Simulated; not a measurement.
Rf II, configuration [Rn] 5f14 7s2 6f1 (not the ground configuration). Calculated with a radial shooting solver on a logarithmic mesh with Libxc functionals: non-relativistic Kohn-Sham, TASK exchange with Perdew-Wang LDA correlation, spin-polarised, spherical densities, point nucleus; open shells are filled with parallel spins first (spin-orbit coupling, left out, can overturn this in heavy ions); meta-GGA in the generalised Kohn-Sham scheme; relativity is left out, which matters for an element this heavy.

Local quantities along the radius. ELF = 1/(1 + alpha^2) is the electron localisation function; alpha = (tau - tau_W)/tau_unif compares the Pauli kinetic energy density with that of the uniform gas (summed over spins); r v_xc is r times the local exchange-correlation potential of spin up (hartree bohr, multiplicative part alone).

r (bohr),ELF,alpha,r v_xc
0.001159,0.999,0.02859,-0.2067
0.001648,0.999,0.03279,-0.2449
0.002343,0.998,0.03987,-0.2918
0.003332,0.997,0.05268,-0.3444
0.0047,0.994,0.07744,-0.3950
0.006682,0.982,0.1345,-0.4547
0.009502,0.925,0.2843,-0.6215
0.01351,0.673,0.6966,-0.7413
0.01906,0.358,1.340,-0.6768
0.0271,0.447,1.113,-0.8817
0.03853,0.691,0.6683,-1.077
0.05479,0.574,0.8620,-1.209
0.07728,0.398,1.229,-1.271
0.1099,0.644,0.7428,-1.547
0.1563,0.452,1.101,-1.549
0.2222,0.519,0.9634,-1.777
0.3134,0.684,0.6800,-1.941
0.4456,0.244,1.761,-1.495
0.6336,0.698,0.6577,-1.912
0.901,0.474,1.054,-1.756
1.271,0.461,1.081,-1.629
1.807,0.503,0.9938,-1.427
2.57,0.071,3.630,-0.5183
3.654,0.721,0.6215,-1.224
5.154,0.042,4.754,-0.1022
7.328,0.014,8.396,-0.4212
10.42,0.025,6.214,-0.6786
14.82,0.005,13.75,-0.1269
20.9,0.000,78.85,-0.1758

On this mesh the ELF has minima near r = 0.023, 0.077, 0.19, 0.45, 1.1, 2.6 bohr, which separate the shells, and maxima near 0.039 (0.69), 0.11 (0.64), 0.26 (0.69), 0.63 (0.70), 1.5 (0.56), 3.7 (0.72).

Self-consistent cycle (total energy in hartree, residual of the potential): 1: -34335.56092, 6e+00; 2: -34337.77773, 4e+00; 3: -34338.28575, 1e+00; 4: -34338.29277, 7e-02; 5: -34338.29442, 4e-02; 6: -34338.29486, 4e-03; 7: -34338.29509, 2e-03; 8: -34338.29514, 9e-04; 9: -34338.29516, 4e-04; 10: -34338.29517, 1e-04; 11: -34338.29517, 9e-05; 12: -34338.29517, 3e-05; 13: -34338.29517, 1e-05; 14: -34338.29517, 5e-06.

Time and hardware: the calculation behind this took 0.48 s on one thread (processor not recorded).
